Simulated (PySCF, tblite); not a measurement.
Isomers of C5H12S2Si, one GFN2-xTB conformer each. Single-point energies are computed at PBE0/pcSseg-1 (PySCF, gas phase, no added dispersion term), electronic only.

**Question.** Rank them by PBE0/pcSseg-1 energy, lowest first (kJ/mol).
A. `[CH3:1][CH2:2][C@:3]1([CH3:4])[SiH2:5][S:6][CH2:7][S:8]1` with C1–C2–C3–C4 66°, C2–C3–Si5–S6 -148°, C3–Si5–S6–C7 7°, Si5–S6–C7–S8 24°, S6–C7–S8–C3 -47°
B. `[CH3:1][CH:2]([CH3:3])[S:4][C@@H:5]1[CH2:6][Si@H:7]1[SH:8]` with C1–C2–S4–C5 -85°, C2–S4–C5–C6 -75°, C6–Si7–S8–H 112°
C. `[CH3:1][C@@H:2]1[SiH2:3][S:4][CH2:5][CH2:6][C@@H:7]1[SH:8]` with C6–C7–S8–H -53°, C1–C2–Si3–S4 -74°, C2–Si3–S4–C5 -48°, Si3–S4–C5–C6 59°, S4–C5–C6–C7 -72°
D. `[CH3:1][S:2][CH2:3][C:4]1([SH:5])[CH2:6][SiH2:7][CH2:8]1` with C1–S2–C3–C4 173°, S2–C3–C4–S5 178°, C3–C4–S5–H 68°, C3–C4–C6–Si7 112°, C4–C6–Si7–C8 8°, C6–Si7–C8–C4 -8°, C3–C4–C8–Si7 -112°
E. `[CH3:1][S:2]/[CH:3]=[C:4](\[CH3:5])[CH2:6][SiH2:7][SH:8]` with C1–S2–C3–C4 -173°, C3–C4–C6–Si7 97°, C4–C6–Si7–S8 -51°, C6–Si7–S8–H 31°

**Answer.** C (0.0), A (10.7), E (58.4), B (104.0), D (160.1).

As drawn, the highest has a four-membered ring, which the lowest lacks. GFN2-xTB itself gives, in the same order: 0.0, 14.8, 77.4, 170.0, 163.3. Both levels put the same isomer lowest; measured from each level's own lowest isomer, the values differ by up to 66.0 kJ/mol (CC(C)S[C@@H]1C[Si@H]1S: 170.0 against 104.0).

**Question.** Which frontier levels, dipoles and rotational constants go with these structures?

**Answer.** 
```json
{"SMILES": "C[C@@H]1[SiH2]SCC[C@@H]1S", "HOMO (eV, PBE0/pcSseg-1)": "-6.84", "LUMO (eV)": "0.27", "dipole (D)": "0.36", "A, B, C (MHz)": "1976, 841.0, 689.8"}
{"SMILES": "CC[C@]1(C)[SiH2]SCS1", "HOMO (eV, PBE0/pcSseg-1)": "-6.66", "LUMO (eV)": "-0.13", "dipole (D)": "2.19", "A, B, C (MHz)": "1896, 971.9, 783.6"}
{"SMILES": "CS/C=C(\\C)C[SiH2]S", "HOMO (eV, PBE0/pcSseg-1)": "-5.95", "LUMO (eV)": "0.04", "dipole (D)": "2.24", "A, B, C (MHz)": "1743, 632.8, 522.4"}
{"SMILES": "CC(C)S[C@@H]1C[Si@H]1S", "HOMO (eV, PBE0/pcSseg-1)": "-6.33", "LUMO (eV)": "-0.22", "dipole (D)": "1.49", "A, B, C (MHz)": "3324, 470.2, 455.3"}
{"SMILES": "CSCC1(S)C[SiH2]C1", "HOMO (eV, PBE0/pcSseg-1)": "-6.42", "LUMO (eV)": "0.07", "dipole (D)": "1.73", "A, B, C (MHz)": "1496, 905.2, 637.8"}
```

**Question.** What happens when harmonic zero-point energies from GFN2-xTB frequencies are added?

**Answer.** 
```tsv
SMILES	ZPE (kJ/mol)	electronic (kJ/mol)	with ZPE (kJ/mol)
C[C@@H]1[SiH2]SCC[C@@H]1S	409.1	0.0	0.0
CC[C@]1(C)[SiH2]SCS1	412.2	10.7	13.8
CS/C=C(\C)C[SiH2]S	394.4	58.4	43.7
CC(C)S[C@@H]1C[Si@H]1S	404.1	104.0	99.1
CSCC1(S)C[SiH2]C1	396.7	160.1	147.7
```

The zero-point energies span 17.8 kJ/mol. The order is unchanged.

**Question.** As an exercise, what shares would exp(−E/RT) give at 298.15 K from these electronic energies alone (no entropy, no degeneracies)?

**Answer.** RT = 2.479 kJ/mol: C[C@@H]1[SiH2]SCC[C@@H]1S 98.7 %, CC[C@]1(C)[SiH2]SCS1 1.3 %, CS/C=C(\C)C[SiH2]S under 0.1 %, CC(C)S[C@@H]1C[Si@H]1S under 0.1 %, CSCC1(S)C[SiH2]C1 under 0.1 %.

Wall times with 20 atoms in the input: PBE0/pcSseg-1 NMR shielding in PySCF (5 runs), 76 s to 2.5 min each. They ran on one thread of Arm Neoverse N1 or Intel Xeon at 2.5 GHz. Each time covers all that its run computed. The hosts were shared, so the times are rough.
